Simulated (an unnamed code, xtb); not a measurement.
Final energies of Si(Me)(OEt)2H, multiplicity 1 in kcal/mol relative to the start "trigonal monopyramidal, H at the apex", each level at its own relaxed geometry (xtb for GFN2-xTB, else the unnamed code in def2-SVP; the unnamed code runs restricted). A star marks a level that ends at another structure (bonds, symmetry or shape) than B3LYP (VWN5). A few starts can't show that the lowest structure is among them.

The structure taken as zero, at B3LYP (VWN5)/def2-SVP:

```xyz
22

Si    -0.4640    -0.9579     0.7087
C     -1.2104    -2.3814    -0.2451
O     -1.3142     0.4628     0.5006
C     -1.6545     1.0752    -0.7316
C     -2.3127     2.4189    -0.4665
O      1.1076    -0.8153     0.1669
C      2.1051     0.0259     0.7230
C      3.4554    -0.3141     0.1152
H     -0.4796    -1.1672     2.1819
H     -1.1328    -2.2178    -1.3324
H     -2.2750    -2.5106     0.0101
H     -0.6841    -3.3210    -0.0104
H     -0.7509     1.2121    -1.3573
H     -2.3447     0.4249    -1.3049
H     -3.2209     2.2894     0.1432
H     -2.5932     2.9092    -1.4131
H     -1.6268     3.0838     0.0821
H      1.8571     1.0876     0.5304
H      2.1423    -0.0974     1.8239
H      3.4313    -0.1807    -0.9781
H      4.2435     0.3361     0.5290
H      3.7212    -1.3625     0.3244
```
Charge 0, spin multiplicity 1.

Some of these ends are very flat (a mode under 20 cm⁻¹), so their symmetry is not resolved and earns no star.

| start | ends at B3LYP (VWN5) as | GFN2-xTB | PBE | B3LYP (VWN5) |
|---|---|---|---|---|
| trigonal monopyramidal, H at the apex | same bonds, tetrahedral (C1) | 0.0 | 0.0 | 0.0 |
| ligands placed rigidly round Si1: trigonal monopyramidal | same bonds, tetrahedral (C1); against the zero: nearly the same geometry | -2.3* | 0.0 | 0.0 |
| square pyramidal with the centre at the apex | same bonds, tetrahedral (C1); against the zero: another conformation, C–O–Si–O torsions 57/155° against 65/66° | -2.3* | 0.9* | 0.8 |

* ligands placed rigidly round Si1: trigonal monopyramidal, GFN2-xTB: same bonds, tetrahedral (C1); against B3LYP (VWN5): O–Si 1.61/1.63 against 1.67 Å; C–O–Si–O torsions 50/168° against 65/66°.
* square pyramidal with the centre at the apex, GFN2-xTB: same bonds, tetrahedral (C1); against B3LYP (VWN5): O–Si 1.61/1.63 against 1.66/1.67 Å; C–C–O–Si torsions 71/174° against 159/180°.
* square pyramidal with the centre at the apex, PBE: same bonds, tetrahedral (C1); against B3LYP (VWN5): another conformation, C–C–O–Si torsions 106/115° against 159/180°.
